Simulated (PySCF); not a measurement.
Isomers of C5H11FO3Si, mass 166.046 u with the commonest isotopes. Method used: PBE0/pcSseg-1 in PySCF (dipole) on a GFN2-xTB geometry, gas phase. One conformer each, none proved a minimum here; rigid rotors.

Problem. Order these by rotational constant C, smallest first.
A. `[CH3:1][C@@H:2]([CH2:3][F:4])[C@H:5]([O:6][SiH3:7])[C:8](=[O:9])[OH:10]` with C1–C2–C3–F4 -173°, C1–C2–C5–O6 79°, C2–C5–O6–Si7 -114°, C2–C5–C8–O9 113°, C5–C8–O10–H -178°
B. `[CH3:1][CH2:2][O:3][Si@H:4]1[O:5][CH2:6][C@H:7]([F:8])[CH2:9][O:10]1` with C1–C2–O3–Si4 -164°, C2–O3–Si4–O5 162°, O3–Si4–O5–C6 149°, Si4–O5–C6–C7 -47°, O5–C6–C7–F8 -178°, C6–C7–C9–O10 -61°
C. `[CH3:1][O:2][C@@H:3]1[O:4][SiH2:5][O:6][C@:7]1([CH3:8])[CH2:9][F:10]` with C1–O2–C3–O4 -66°, O6–C7–C9–F10 179°, O2–C3–O4–Si5 -89°, C3–O4–Si5–O6 -17°, O4–Si5–O6–C7 -4°, Si5–O6–C7–C8 -99°

Solution. B (514.6 MHz), A (668.5 MHz), C (778.4 MHz).

Problem. Order these by out-of-plane moment Σ m c² = (Ia + Ib − Ic)/2, largest first.
A. `[CH3:1][CH2:2][O:3][Si@H:4]1[O:5][CH2:6][C@H:7]([F:8])[CH2:9][O:10]1` with C1–C2–O3–Si4 -164°, C2–O3–Si4–O5 162°, O3–Si4–O5–C6 149°, Si4–O5–C6–C7 -47°, O5–C6–C7–F8 -178°, C6–C7–C9–O10 -61°
B. `[CH3:1][O:2][C@@H:3]1[O:4][SiH2:5][O:6][C@:7]1([CH3:8])[CH2:9][F:10]` with C1–O2–C3–O4 -66°, O6–C7–C9–F10 179°, O2–C3–O4–Si5 -89°, C3–O4–Si5–O6 -17°, O4–Si5–O6–C7 -4°, Si5–O6–C7–C8 -99°
C. `[CH3:1][C@@H:2]([CH2:3][F:4])[C@H:5]([O:6][SiH3:7])[C:8](=[O:9])[OH:10]` with C1–C2–C3–F4 -173°, C1–C2–C5–O6 79°, C2–C5–O6–Si7 -114°, C2–C5–C8–O9 113°, C5–C8–O10–H -178°

Solution. C (102.89 u·Å²), B (72.14 u·Å²), A (46.00 u·Å²).

Problem. Order these by radius of gyration √(Σ m r²/M), smallest first.
A. `[CH3:1][CH2:2][O:3][Si@H:4]1[O:5][CH2:6][C@H:7]([F:8])[CH2:9][O:10]1` with C1–C2–O3–Si4 -164°, C2–O3–Si4–O5 162°, O3–Si4–O5–C6 149°, Si4–O5–C6–C7 -47°, O5–C6–C7–F8 -178°, C6–C7–C9–O10 -61°
B. `[CH3:1][C@@H:2]([CH2:3][F:4])[C@H:5]([O:6][SiH3:7])[C:8](=[O:9])[OH:10]` with C1–C2–C3–F4 -173°, C1–C2–C5–O6 79°, C2–C5–O6–Si7 -114°, C2–C5–C8–O9 113°, C5–C8–O10–H -178°
C. `[CH3:1][O:2][C@@H:3]1[O:4][SiH2:5][O:6][C@:7]1([CH3:8])[CH2:9][F:10]` with C1–O2–C3–O4 -66°, O6–C7–C9–F10 179°, O2–C3–O4–Si5 -89°, C3–O4–Si5–O6 -17°, O4–Si5–O6–C7 -4°, Si5–O6–C7–C8 -99°

Solution. C (2.084 Å), B (2.274 Å), A (2.488 Å).

```json
{"SMILES": "CO[C@@H]1O[SiH2]O[C@]1(C)CF", "point group": "C1", "Ia (u·Å²)": "353.74", "Ib (u·Å²)": "439.78", "Ic (u·Å²)": "649.25", "κ": "0.14", "μa (D)": "1.36", "μb (D)": "0.27", "μc (D)": "0.29"}
{"SMILES": "CCO[Si@H]1OC[C@H](F)CO1", "point group": "C1", "Ia (u·Å²)": "161.38", "Ib (u·Å²)": "912.72", "Ic (u·Å²)": "982.10", "κ": "-0.97", "μa (D)": "1.08", "μb (D)": "0.81", "μc (D)": "0.67"}
{"SMILES": "C[C@@H](CF)[C@H](O[SiH3])C(=O)O", "point group": "C1", "Ia (u·Å²)": "305.71", "Ib (u·Å²)": "656.01", "Ic (u·Å²)": "755.94", "κ": "-0.79", "μa (D)": "1.63", "μb (D)": "2.15", "μc (D)": "1.77"}
```

Time and hardware: 3 timed runs behind this (PBE0/pcSseg-1 NMR shielding; inputs of 21 atoms) took 1.7 to 2 min of wall time each, on one thread of Arm Neoverse N1. The hosts were shared with other jobs.
